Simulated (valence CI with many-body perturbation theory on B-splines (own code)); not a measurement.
Lv XXXVI: calculated level list

Calculated by configuration interaction combined with many-body perturbation theory (CI+MBPT): three valence electrons over a frozen Dirac-Fock core [Xe] 4f14 5d10, a basis of 8 s, 8 p, 9 d, 9 f, 6 g, 3 h, 2 i functions for each j, with the one-electron correlation potential Σ1 (screened to all orders), the two-electron term Σ2, the three-electron term Σ3, Breit, model QED; selected single and double excitations, second order for the rest (own B-spline code, finite nucleus).

No measured spectrum was set against this ion. As an estimate, large intervals hold to a few tenths of a per cent, small ones and those within an open d or f shell to about a per cent. The start configuration was taken from a lighter ion of the sequence.

Levels 1 to 45 of 63, with energies above the lowest level, (5f5/2^3) J=9/2. "Leading %" is the weight of the configuration and term that name the level; weights of strongly mixed levels are sums over their largest components and can fall short. In the jj column 3d3/2^4 stands for four electrons in 3d with j = 3/2. Lifetimes count E1, E2, E3, M1 and M2 decay at the calculated energies, and are blank where another channel may lead or the interval is too uncertain; long ones can be off by a factor of two.

```tsv
No.	Configuration	Term	J	E (cm⁻¹)	Leading %	Lifetime	g	Leading jj
1	5f3	4I°	9/2	0	59		0.817	5f5/2^3 (98 %)
2	5f3	2D°	3/2	29036	44		0.806	5f5/2^3 (98 %)
3	5f3	4G°	5/2	48782	42	211 ms	0.806	5f5/2^3 (96 %)
4	5f3	4I°	11/2	83895	86	57.5 μs	0.980	5f5/2^2 5f7/2 (99 %)
5	5f3	2G°	9/2	99737	35	94.8 μs	0.996	5f5/2^2 5f7/2 (98 %)
6	5f3	4F°	5/2	110010	64	106 μs	0.998	5f5/2^2 5f7/2 (99 %)
7	5f3	4S°	3/2	110690	36	115 μs	1.262	5f5/2^2 5f7/2 (99 %)
8	5f3	2K°	13/2	111370	56	3.40 ms	1.003	5f5/2^2 5f7/2 (95 %)
9	5f3	2G°	7/2	112620	52	342 μs	0.987	5f5/2^2 5f7/2 (99 %)
10	5f3	4G°	7/2	125300	55	90.1 μs	1.071	5f5/2^2 5f7/2 (97 %)
11	5f3	2L°	15/2	126090	48	40.2 ms	1.018	5f5/2^2 5f7/2 (96 %)
12	5f3	4D°	5/2	133490	39	92.1 μs	1.092	5f5/2^2 5f7/2 (98 %)
13	5f3	4D°	1/2	134130	65	123 μs	0.228	5f5/2^2 5f7/2 (99 %)
14	5f3	4D°	3/2	134280	43	259 μs	1.049	5f5/2^2 5f7/2 (97 %)
15	5f3	2I°	11/2	136740	44	1.55 ms	1.038	5f5/2^2 5f7/2 (98 %)
16	5f3	2H°	9/2	147460	37	2.03 ms	1.068	5f5/2^2 5f7/2 (90 %)
17	5f3	4I°	13/2	180730	68	35.8 μs	1.052	5f5/2 5f7/2^2 (96 %)
18	5f3	4D°	7/2	190520	43	211 μs	1.225	5f5/2^2 5f7/2 (75 %)
19	5f3	2H°	9/2	196050	41	42.7 μs	1.073	5f5/2 5f7/2^2 (98 %)
20	5f3	4I°	15/2	201050	50	79.7 μs	1.079	5f5/2 5f7/2^2 (91 %)
21	5f3	4F°	7/2	201610	42	51.6 μs	1.077	5f5/2 5f7/2^2 (93 %)
22	5f3	2H°	11/2	201650	64	73.2 μs	1.098	5f5/2 5f7/2^2 (96 %)
23	5f3	4S°	3/2	204680	40	45.9 μs	1.285	5f5/2 5f7/2^2 (98 %)
24	5f2 6s	4H	7/2	211400	82	20.6 μs	0.706	5f5/2^2 6s (99 %)
25	5f3	2D°	5/2	214620	67	71.8 μs	1.175	5f5/2 5f7/2^2 (98 %)
26	5f3	4G°	9/2	215100	46	50.8 μs	1.102	5f5/2 5f7/2^2 (95 %)
27	5f3	2P°	1/2	221780	65	74.6 μs	0.428	5f5/2 5f7/2^2 (99 %)
28	5f2 6s	4H	9/2	222040	42	5.51 μs	0.982	5f5/2^2 6s (98 %)
29	5f3	2I°	11/2	223380	37	89.7 μs	1.087	5f5/2 5f7/2^2 (98 %)
30	5f3	2I°	13/2	226510	85	128 μs	1.052	5f5/2 5f7/2^2 (99 %)
31	5f2 6s	4F	3/2	230430	71	1.12 μs	0.531	5f5/2^2 6s (97 %)
32	5f3	2D°	3/2	230510	46	40.5 μs	1.004	5f5/2 5f7/2^2 (98 %)
33	5f3	2L°	17/2	230930	100	140 μs	1.055	5f5/2 5f7/2^2 (100 %)
34	5f3	2F°	5/2	235880	48	33.0 μs	0.976	5f5/2 5f7/2^2 (98 %)
35	5f2 6s	4F	5/2	238120	39	672 ns	1.060	5f5/2^2 6s (97 %)
36	5f3	2F°	7/2	244750	33	68.1 μs	1.162	5f5/2 5f7/2^2 (83 %)
37	5f3	2G°	9/2	255170	74	101 μs	1.073	5f5/2 5f7/2^2 (92 %)
38	5f3	2F°	7/2	264890	51	53.3 μs	1.054	5f5/2 5f7/2^2 (93 %)
39	5f2 6s	4P	1/2	283600	59	4.14 μs	2.197	5f5/2^2 6s (95 %)
40	5f3	2K°	15/2	285100	50	34.9 μs	1.100	5f7/2^3 (94 %)
41	5f3	2F°	5/2	296650	52	52.9 μs	1.011	5f5/2 5f7/2^2 (75 %)
42	5f3	2G°	9/2	298040	50	33.9 μs	1.119	5f7/2^3 (95 %)
43	5f2 6s	4H	11/2	305540	84	3.17 μs	1.122	5f5/2 5f7/2 6s (99 %)
44	5f2 6s	4H	9/2	308110	54	2.41 μs	1.033	5f5/2 5f7/2 6s (98 %)
45	5f3	2H°	11/2	308410	51	33.2 μs	1.123	5f7/2^3 (97 %)
```

The ionisation energy to 5f2 3H_4 of the next ion comes out as 1076.3 eV. All 63 levels together are meant to be complete up to 437250 cm⁻¹.

Timing: the run behind this took 2.7 min (wall time) on one thread of Arm Neoverse V1. The host was shared, so the time is rough.
